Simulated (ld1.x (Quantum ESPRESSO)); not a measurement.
## radium (Ra), TM: configuration errors across variants

Ra, norm-conserving Troullier–Martins (Kleinman–Bylander form), made with ld1.x (Quantum ESPRESSO) 7.5 (LDA (PZ), scalar-relativistic). Core [Rn], reference 6d0 7s1 7p0 (charge +1). Waves: 7s (bound): rc 3.70 bohr; 6d (bound, empty): rc 4.20 bohr; 7p (bound, empty): rc 3.55 bohr. Local part: the p channel. Core correction: none.

All-electron excitation energies from the reference (eV): (1) 6d0 7s2 7p0 -5.646; (2) 6d0 7s1.5 7p0 -3.391; (3) 6d0 7s1 7p1 -3.202; (4) 6d0 7s0 7p1 3.185; (5) 6d1 7s1 7p0 -3.637; (6) 6d1 7s0 7p0 1.679; (7) 6d0.5 7s1.5 7p0 -4.647; (8) 6d0 7s1 7p0 spin -0.137; (9) 6d0 7s1.5 7p0 spin -3.418.

Spin tests fill each open shell by Hund’s rule, majority spin first.

4 further variants failed, have other tests or another functional or relativity, and are left out.

A true bound ghost makes a file unfit for plane-wave use even where its test errors are small: the radial tests pick states by their node count and pass the ghost by.

Errors AE − PS in meV (a dash: test not solved or not reliable):

```csv
change,(1),(2),(3),(4),(5),(6),(7),(8),(9),bound ghosts
base,+53,+19,+28,-1325,+144,+147,+88,+92,+31,"s, p (extra level of the local part)"
local potential all-electron potential smoothed inside 3.10 bohr (lloc = -1),+54,+20,+25,+133,+145,+148,+89,+92,+31,"s, p"
wave 7s (bound): rc 3.70 bohr becomes 7s (bound): rc 5.02 bohr,+49,+18,+25,-1578,+132,+122,+82,+90,+29,"s, p (extra level of the local part)"
core correction a·sin(br)/r model core inside 1.76 bohr,-13,-4.3,+11,-8.3,-49,-32,-29,-1.0,-4.3,"s, p (extra level of the local part)"
wave 7p (bound): rc 3.55 bohr becomes 7p (bound): rc 4.16 bohr,+36,+15,+11,+91,+135,+147,+76,+92,+27,s
wave 6d (bound): rc 4.20 bohr becomes 6d (bound): rc 4.48 bohr,+53,+19,+28,-1325,+144,+146,+88,+92,+31,"s, p (extra level of the local part)"
wave 6d (bound): rc 4.20 bohr becomes 6d (bound): rc 4.84 bohr,+53,+19,+28,-1325,+144,+144,+88,+92,+31,"s, p (extra level of the local part)"
wave 6d (bound): rc 4.20 bohr becomes 6d (bound): rc 4.86 bohr,+53,+19,+28,-1325,+144,+144,+88,+92,+31,"s, p (extra level of the local part)"
```

Problem. Give the same row for: all radii scaled by about 1.37 (s 5.08, p 4.88, d 5.78 bohr).

Solution. +54, +19, +14, +73, +145, +114, +91, +90, +30; bound ghosts: none.

Cost: 9 timed runs behind this needed 2.3 to 3.5 s of wall time each (median 2.3 s), on one thread (processor not recorded).
